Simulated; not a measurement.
Cost and result for the atomization energy of C2H4FNO2Si (`CO[SiH](F)N=C=O`) (11 atoms, 10 bonds).

```xyz
11

C     0.914   -1.161    1.174
O     1.312   -0.295    0.130
Si    0.383    0.325   -1.029
F    -0.108   -0.805   -2.033
N    -1.020    1.004   -0.349
C    -2.054    1.603   -0.293
O    -3.057    2.180   -0.194
H     0.025   -0.779    1.686
H     1.733   -1.223    1.890
H     0.702   -2.162    0.789
H     1.170    1.314   -1.771
```

The species carries charge 0 and has multiplicity 1. The geometry is a stationary point of PBE0-D4/def2-TZVP. It is one conformer, not always the lowest. Program: an electronic-structure code. All runs use 2 threads of an AMD EPYC 7R13 on a shared host and a share of an NVIDIA H100 80 GB. Times are those of one run each, without the atoms' runs, and a repeat can differ threefold. Electronic energies, without spin–orbit coupling; frozen cores. CCSD(T)/CBS adds CCSD(T) − MP2 in def2-TZVPP to the MP2 limit, and its time is that of the two runs behind it. T1 = 0.014. HSE06 is the plane-wave form, built on full-range PBE exchange.

CCSD(T)/CBS is a level of theory with its own doubt, some kJ/mol a heavy atom from the limit and from the frozen cores, so smaller differences don't rank the functionals.

```
                           level  functions  wall time  atomization (kcal/mol)  difference from CCSD(T)/CBS  per bond
             BHLYP-D4/def2-TZVPP        284      6.5 s                  1105.0                        -49.7      -5.0
                  MP2/def2-QZVPP        532        7 s                  1182.9                         28.2       2.8
             HSE06-D4/def2-TZVPP        284        7 s                  1156.0                          1.3       0.1
                CCSD(T)/def2-SVP        122       11 s                  1077.1                        -77.6      -7.8
 PBE-D4/def2-TZVPP (with forces)        284       12 s                  1192.1                         37.4       3.7
           r2SCANh-D4/def2-TZVPP        284       12 s                  1147.4                         -7.3      -0.7
              CCSD(T)/def2-TZVPP        284       12 s                  1119.1                        -35.6      -3.6
             PBE-QIDH/def2-TZVPP        284       12 s                  1144.4                        -10.3      -1.0
          LDA (SPW92)/def2-TZVPP        284       13 s                  1347.4                        192.7      19.3
               CCSD(T)/CBS(def2)          –       19 s                  1154.7                          0.0       0.0
              PBE0-D4/def2-TZVPP        284       27 s                  1154.9                          0.2       0.0
ωB97M-V/def2-TZVPP (with forces)        284       31 s                  1159.3                          4.6       0.5
               B2PLYP/def2-TZVPP        284       33 s                  1147.5                         -7.2      -0.7
```

From BLYP to BHLYP (50 % exact exchange), in def2-TZVPP and without D4, the atomization energy moves by −55.8 kcal/mol: exact exchange takes away binding that semilocal exchange gives to molecules. Leaving LDA and LC-ωPBE aside and taking each functional with its dispersion term where it has one, the values spread over 87.2 kcal/mol, from BHLYP-D4 to PBE-D4. LDA lies +160.9 kcal/mol from PBE without D4, its usual overbinding. In def2-TZVPP, CCSD(T) changes the Hartree–Fock value by +313.0 kcal/mol (the triples alone add +23.2 kcal/mol) and MP2 changes it by +355.3 kcal/mol; breaking electron pairs costs correlation energy, which Hartree–Fock lacks.
